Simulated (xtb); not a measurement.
C6H14N, doublet, geometry from GFN2-xTB; GFN2-xTB run with xtb.

xtb was given this input:
```
$ xtb mol.xyz --gfn 2 --uhf 1 --grad --json

# file mol.xyz
21

C      1.96947694     1.05432137     0.54530819
C      1.17697273    -0.25046949     0.30043044
C      2.04005268    -1.22158583    -0.51083150
N      0.01886274     0.06917436    -0.43041725
C     -1.20162817     0.16005189     0.26216668
C     -2.00560650     1.34790849    -0.27517439
C     -1.99417056    -1.14487901     0.01816032
H      2.19752535     1.52100643    -0.40856446
H      1.37713699     1.74408608     1.14180353
H      2.89349561     0.82819403     1.07115371
H      0.94677333    -0.69003066     1.29210351
H      1.51147537    -2.16124626    -0.64982481
H      2.97724953    -1.41420536     0.00556632
H      2.24630767    -0.79444006    -1.48770249
H     -1.06288572     0.26421772     1.35739326
H     -2.98598019     1.38218787     0.19365319
H     -2.12192655     1.25057648    -1.35047327
H     -1.48003014     2.27656372    -0.06770443
H     -1.44546084    -1.99464657     0.41723600
H     -2.13362200    -1.28665697    -1.04960668
H     -2.96268030    -1.08191145     0.50752885
```

What the program printed (banner, timings and long lists left out):

```
   ID    Z sym.   atoms
    1    6 C      1-3, 5-7
    2    7 N      4
    3    1 H      8-21

           -------------------------------------------------
          |                Calculation Setup                |
           -------------------------------------------------

           -------------------------------------------------
          |                 G F N 2 - x T B                 |
           -------------------------------------------------

          ...................................................
          :                      SETUP                      :
          :.................................................:
          :  # basis functions                  42          :
          :  # atomic orbitals                  42          :
          :  # shells                           28          :
          :  # electrons                        43          :
          :  max. iterations                   250          :
          :  Hamiltonian                  GFN2-xTB          :
          :  restarted?                      false          :
          :  GBSA solvation                  false          :
          :  PC potential                    false          :
          :  electronic temp.          300.0000000     K    :
          :  accuracy                    1.0000000          :
          :  -> integral cutoff          0.2500000E+02      :
          :  -> integral neglect         0.1000000E-07      :
          :  -> SCF convergence          0.1000000E-05 Eh   :
          :  -> wf. convergence          0.1000000E-03 e    :
          :  Broyden damping             0.4000000          :
          :  net charge                          0          :
          :  unpaired electrons                  1          :
          ...................................................

 iter      E             dE          RMSdq      gap      omega  full diag
   1    -23.1240890 -0.231241E+02  0.265E+00   10.44       0.0  T
   2    -23.1587711 -0.346821E-01  0.147E+00   10.83       1.0  T
   3    -23.1599855 -0.121441E-02  0.618E-01   11.04       1.0  T
   4    -23.1601372 -0.151634E-03  0.951E-02   11.00       1.0  T
   5    -23.1601618 -0.246828E-04  0.478E-02   11.02       1.0  T
   6    -23.1601632 -0.130919E-05  0.126E-02   11.01       1.7  T
   7    -23.1601636 -0.492314E-06  0.279E-03   11.01       7.8  T
   8    -23.1601637 -0.142503E-07  0.550E-04   11.01      39.7  T
   9    -23.1601637 -0.146353E-08  0.165E-04   11.01     132.0  T

   *** convergence criteria satisfied after 9 iterations ***

         :::::::::::::::::::::::::::::::::::::::::::::::::::::
         ::                     SUMMARY                     ::
         :::::::::::::::::::::::::::::::::::::::::::::::::::::
         :: total energy             -22.841057421051 Eh    ::
         :: gradient norm              0.000060927044 Eh/a0 ::
         :: HOMO-LUMO gap             11.010595215880 eV    ::
         ::.................................................::
         :: SCC energy               -23.160089948299 Eh    ::
         :: -> isotropic ES            0.013271737781 Eh    ::
         :: -> anisotropic ES          0.006535077199 Eh    ::
         :: -> anisotropic XC          0.020984889769 Eh    ::
         :: -> dispersion             -0.012830225248 Eh    ::
         :: repulsion energy           0.319032527248 Eh    ::
         :: add. restraining           0.000000000000 Eh    ::
         :: total charge               0.000000000000 e     ::
         :::::::::::::::::::::::::::::::::::::::::::::::::::::

           -------------------------------------------------
          |                Property Printout                |
           -------------------------------------------------

    * Orbital Energies and Occupations

         #    Occupation            Energy/Eh            Energy/eV
      -------------------------------------------------------------
         1        2.0000           -0.6328034             -17.2195
       ...           ...                  ...                  ...
        10        2.0000           -0.5001330             -13.6093
        11        2.0000           -0.4918833             -13.3848
        12        2.0000           -0.4781739             -13.0118
        13        2.0000           -0.4712455             -12.8232
        14        2.0000           -0.4634462             -12.6110
        15        2.0000           -0.4624530             -12.5840
        16        2.0000           -0.4494513             -12.2302
        17        2.0000           -0.4480151             -12.1911
        18        2.0000           -0.4402571             -11.9800
        19        2.0000           -0.4383944             -11.9293
        20        2.0000           -0.4230000             -11.5104
        21        2.0000           -0.3585332              -9.7562
        22        1.0000           -0.3341757              -9.0934 (HOMO)
        23                          0.0704563               1.9172 (LUMO)
        24                          0.0971798               2.6444
        25                          0.0996211               2.7108
        26                          0.1113614               3.0303
        27                          0.1354586               3.6860
        28                          0.1494898               4.0678
        29                          0.1567790               4.2662
        30                          0.1603826               4.3642
        31                          0.1624873               4.4215
        32                          0.1921979               5.2300
        33                          0.1957383               5.3263
       ...                                ...                  ...
        42                          0.3655724               9.9477
      -------------------------------------------------------------
                  HL-Gap            0.4046319 Eh           11.0106 eV
             Fermi-level           -0.2391071 Eh           -6.5064 eV

     #   Z          covCN         q      C6AA      α(0)
     1   6 C        3.758    -0.097    22.411     6.749
     2   6 C        3.792     0.079    19.277     6.253
     3   6 C        3.759    -0.107    22.594     6.777
     4   7 N        1.844    -0.271    27.878     7.825
     5   6 C        3.792     0.079    19.277     6.253
     6   6 C        3.759    -0.107    22.594     6.777
     7   6 C        3.758    -0.097    22.411     6.749
     8   1 H        0.925     0.052     2.290     2.366
     9   1 H        0.925     0.038     2.473     2.459
    10   1 H        0.925     0.042     2.429     2.437
    11   1 H        0.922    -0.001     3.084     2.747
    12   1 H        0.925     0.040     2.446     2.446
    13   1 H        0.925     0.036     2.501     2.473
    14   1 H        0.925     0.054     2.273     2.358
    15   1 H        0.922    -0.001     3.084     2.747
    16   1 H        0.925     0.036     2.501     2.473
    17   1 H        0.925     0.054     2.273     2.358
    18   1 H        0.925     0.040     2.446     2.446
    19   1 H        0.925     0.038     2.473     2.459
    20   1 H        0.925     0.052     2.290     2.366
    21   1 H        0.925     0.042     2.429     2.437

 Mol. C6AA /au·bohr⁶  :       3031.479453
 Mol. C8AA /au·bohr⁸  :      62795.284854
 Mol. α(0) /au        :         81.953404

Wiberg/Mayer (AO) data.
largest (>0.10) Wiberg bond orders for each atom

 ---------------------------------------------------------------------------
     #   Z sym  total        # sym  WBO       # sym  WBO       # sym  WBO
 ---------------------------------------------------------------------------
     1   6 C    3.987 --     9 H    0.988     8 H    0.987    10 H    0.981
                             2 C    0.933
     2   6 C    3.988 --     4 N    1.106     3 C    0.978    11 H    0.946
                             1 C    0.933
     3   6 C    3.994 --    12 H    0.987    14 H    0.985    13 H    0.984
                             2 C    0.978
     4   7 N    2.508 --     2 C    1.106     5 C    1.106
     5   6 C    3.988 --     4 N    1.106     6 C    0.978    15 H    0.946
                             7 C    0.933
     6   6 C    3.994 --    18 H    0.987    17 H    0.985    16 H    0.984
                             5 C    0.978
     7   6 C    3.987 --    19 H    0.988    20 H    0.987    21 H    0.981
                             5 C    0.933
     8   1 H    0.997 --     1 C    0.987
     9   1 H    0.999 --     1 C    0.988
    10   1 H    0.998 --     1 C    0.981
    11   1 H    1.000 --     2 C    0.946
    12   1 H    0.998 --     3 C    0.987
    13   1 H    0.998 --     3 C    0.984
    14   1 H    0.997 --     3 C    0.985
    15   1 H    1.000 --     5 C    0.946
    16   1 H    0.998 --     6 C    0.984
    17   1 H    0.997 --     6 C    0.985
    18   1 H    0.998 --     6 C    0.987
    19   1 H    0.999 --     7 C    0.988
    20   1 H    0.997 --     7 C    0.987
    21   1 H    0.998 --     7 C    0.981
 ---------------------------------------------------------------------------

Topologies differ in total number of bonds
Writing topology from bond orders to xtbtopo.mol

molecular dipole:
                 x           y           z       tot (Debye)
 q only:       -0.005      -0.018       0.114
   full:       -0.023      -0.085       0.529       1.362
molecular quadrupole (traceless):
                xx          xy          yy          xz          yz          zz
 q only:        2.877       0.213      -0.595       0.263       0.290      -2.282
  q+dip:        2.816       0.197      -1.389       0.218       0.017      -1.428
   full:        2.994       0.271      -0.621       0.281       0.303      -2.373

           -------------------------------------------------
          | TOTAL ENERGY              -22.841057421051 Eh   |
          | GRADIENT NORM               0.000060927044 Eh/α |
          | HOMO-LUMO GAP              11.010595215880 eV   |
           -------------------------------------------------

normal termination of xtb
```
